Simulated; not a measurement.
Exchange energies: the exact (Fock) value of the Kohn-Sham orbitals and density-functional approximations, in hartree. Species: Bi3+ [Hg]; Ga+ [Ar] 3d10 4s2. Method: non-relativistic Kohn-Sham, exchange-only B88, spin-polarised, spherical densities, point nucleus; computed with a radial shooting solver on a logarithmic mesh with Libxc functionals. Every spin shell is full or empty, so the densities are truly spherical. Functionals are evaluated on that one density, not self-consistently.

functional	Bi3+	Ga+
exact	-365.324	-73.1432
LDA	-351.61	-69.026
PBEsol	-358.82	-71.398
revPBE	-364.35	-73.204
PW86	-363.82	-73.461
OPTX	-372.37	-73.874
WC	-363.04	-72.588
AM05	-352.31	-69.401
B86b	-365.28	-73.418
G96	-366.99	-73.571
EV93	-363.40	-73.468
TPSS	-363.70	-73.316
revTPSS	-362.01	-72.777
SCAN	-365.48	-73.461
Tao-Mo	-362.24	-72.893

Run times: two timed runs behind this took 0.46 s of wall time each, on one thread (processor not recorded).
